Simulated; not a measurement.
`C=C([SiH3])C[SiH3]`. The species carries charge 0 and has multiplicity 1.

```csv
atom,x (Å),y (Å),z (Å)
C1,0.598,-0.595,1.700
C2,-0.184,-0.282,0.666
Si3,-1.550,0.973,0.904
C4,-0.004,-0.906,-0.687
Si5,1.160,0.113,-1.769
H6,0.479,-0.126,2.671
H7,1.390,-1.337,1.616
H8,-2.869,0.335,0.635
H9,-1.518,1.483,2.299
H10,-1.409,2.111,-0.045
H11,0.427,-1.910,-0.601
H12,-0.957,-1.012,-1.216
H13,2.517,0.112,-1.163
H14,0.681,1.516,-1.875
H15,1.236,-0.474,-3.135
```

Q: List the harmonic frequencies (cm⁻¹, unscaled) at PBE0-D4/def2-TZVP. (Best estimate.)

A: Computed: 55, 114, 133, 149, 234, 355, 367, 508, 558, 633, 649, 679, 725, 796, 854, 911, 931, 935, 945, 947, 954, 960, 981, 1109, 1174, 1253, 1436, 1456, 1673, 2209, 2214, 2217, 2228, 2232, 2235, 3042, 3092, 3125, 3218.

Q: Is this a minimum?

A: Yes, all 39 modes are real.

Q: Give the ideal-gas thermochemistry at 298.15 K and 1 bar (rigid rotor, harmonic oscillator; point group C1, symmetry number 1).

A: Zero-point energy 288.8 kJ/mol; H(298) − E = 313.3 kJ/mol; entropy 372.9 J/(mol·K), of which translation 166.6, rotation 116.1, vibration 90.2; G(298) − E = 202.1 kJ/mol. Modes under 100 cm⁻¹ are hindered rotations or soft bends, so the harmonic entropy is rough.

Wall times of runs on this molecule (15 atoms): PBE0-D4/def2-TZVP relaxation, 64 s; PBE0-D4/def2-TZVP vibrational analysis, 4.7 min. They ran on 4 threads of Intel Xeon Platinum 8488C. The hosts were shared, and the program was a development build.
